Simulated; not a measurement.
A set of 12 reactions (group exchange), with CCSD(T)/CBS values in kJ/mol:

```json
{"reaction": "`B[O][GeH3]` + `CCC#N` → `C[CH]([GeH3])C#N` + `BO`", "ΔE": "36.1"}
{"reaction": "`CC[O][Al]([F])[F]` + `FC(F)F` → `[F][Al]([F])[O]CC(F)(F)F` + CH₄", "ΔE": "-39.8"}
{"reaction": "`C=C[O][Ti]([Cl])([Cl])[Cl]` + `C=CCCl` → `[Cl][Ti]([Cl])([Cl])[Cl]` + `C=CCOC=C`", "ΔE": "8.8"}
{"reaction": "`B[Se][AlH][CH3]` + `[SiH3][SiH3]` → `B[Se][SiH2][SiH3]` + `[CH3][AlH2]`", "ΔE": "74.8"}
{"reaction": "`F[SiH2][AlH][Cl]` + `CF` → `FC[SiH2][AlH][Cl]` + H–F", "ΔE": "107.7"}
{"reaction": "`N[Si@H](F)N[Si@@H](N)Cl` + `C=C[SiH](N)Cl` → `N[Si@H](Cl)/C=C\\[Si@@H](N)Cl` + `N[SiH](N)F`", "ΔE": "73.3"}
{"reaction": "`B[Se][AlH][CH3]` + CH₄ → `[CH3][AlH][Se]C` + BH₃", "ΔE": "160.8"}
{"reaction": "`[OH][GeH]([SiH3])[SH]` + SiH₄ → `[OH][GeH]([SiH3])[SiH3]` + H₂S", "ΔE": "46.2"}
{"reaction": "`C[SiH]1[SiH2]S1` + SiH₄ → `[SiH3][SiH]1[SiH2]S1` + CH₄", "ΔE": "-13.7"}
{"reaction": "`C[CH]([AlH2])[GeH3]` + `C=CCl` → `C=[CH][AlH2]` + `C[CH](Cl)[GeH3]`", "ΔE": "-6.7"}
{"reaction": "`C=NC[SeH]` + `[SiH3]C=S` → `S=C[SiH2][SeH]` + `C=NC`", "ΔE": "-110.3"}
{"reaction": "`B[SiH2][CH2][GeH3]` + `OC1=CCO1` → `BC1=CCO1` + `O[SiH2][CH2][GeH3]`", "ΔE": "-190.3"}
```

Program: an electronic-structure code. Geometries: PBE0-D4/def2-TZVP. ΔE: electronic, gas phase. CCSD(T)/CBS adds triple-zeta CCSD(T) − MP2 to the extrapolated MP2 energy (def2 sets, frozen cores). This one scheme is used for every species. Functionals use def2-TZVPP. B3LYP here is the variant with VWN-RPA as its local correlation; programs differ in this. For Ge, Se, Ti outer-core shells are correlated without core-valence functions, which leaves a few kJ/mol of doubt a bond. Scalar relativity is left out up to krypton. Each species was taken in one conformer, which may not be the lowest. Close contacts that the SMILES don't draw, and that count in the energies: F···Al 2.03 Å in `[F][Al]([F])[O]CC(F)(F)F`; H···Al 1.94 Å in `B[Se][AlH][CH3]`; Al···F 2.02 Å in `FC[SiH2][AlH][Cl]`.

(1) Give the mean, mean absolute and largest difference (level minus CCSD(T)/CBS, kJ/mol) for: r2SCAN-D4, B3LYP-D4, ωB97X-V, B2PLYP, PBE, r2SCAN, PBE0, HF/def2-TZVPP, SCS-MP2/def2-TZVPP, CCSD/def2-TZVPP, HF/def2-QZVPP, HF/CBS(def2), MP2/CBS(def2), CCSD/CBS(def2). (Best estimate.)

The largest T1 diagnostic in the set is 0.025, for `[Cl][Ti]([Cl])([Cl])[Cl]` (customary mark 0.02).

CCSD(T)/CBS is a level of theory with its own doubt, and the functionals carry their triple-zeta basis error, so these figures describe this set and don't rank the functionals.

Answers

(1) The program gave:
```tsv
level	mean	mean absolute	largest
r2SCAN-D4	1.0	4.8	9.9
B3LYP-D4	-0.1	5.3	-12.3
ωB97X-V	1.0	4.7	16.0
B2PLYP	2.2	4.8	14.0
PBE	2.2	6.4	21.3
r2SCAN	1.5	4.9	10.0
PBE0	2.4	5.3	21.5
HF/def2-TZVPP	5.2	18.7	46.0
SCS-MP2/def2-TZVPP	2.4	6.1	-12.4
CCSD/def2-TZVPP	2.1	4.8	-11.3
HF/def2-QZVPP	5.3	18.8	47.7
HF/CBS(def2)	5.3	18.8	47.9
MP2/CBS(def2)	-0.1	3.6	-10.1
CCSD/CBS(def2)	0.8	3.0	7.2
```

Wall-clock times of runs on species here (2 to 16 atoms): PBE0-D4/def2-TZVPP single point (44 runs), 0.15 to 17 s each on 2 to 4 threads, plus one NVIDIA H100 GPU for 4 of the runs; r2SCAN-D4/def2-TZVPP single point (44 runs), 0.45 to 21 s each on 2 to 4 threads, plus one NVIDIA H100 GPU for 4 of the runs; wB97X-V/def2-TZVPP single point (44 runs), 0.4 to 18 s each on 2 to 4 threads, plus one NVIDIA H100 GPU for 4 of the runs; MP2/def2-QZVPP single point (34 runs), 7.5 to 55 s each on 2 to 4 threads, plus one NVIDIA H100 GPU for 4 of the runs; PBE0-D4/def2-TZVP relaxation (44 runs), 0.6 s to 2.6 min each on 2 to 4 threads, plus one NVIDIA H100 GPU for 4 of the runs; PBE0-D4/def2-TZVP vibrational analysis (33 runs), 1.2 s to 4.9 min each on 2 to 4 threads, plus one NVIDIA H100 GPU for one of the runs. They ran on various AMD EPYC, Arm Neoverse and Intel Xeon processors (where recorded). Some hosts and some GPUs were shared, so the times are rough. The program was a development build.
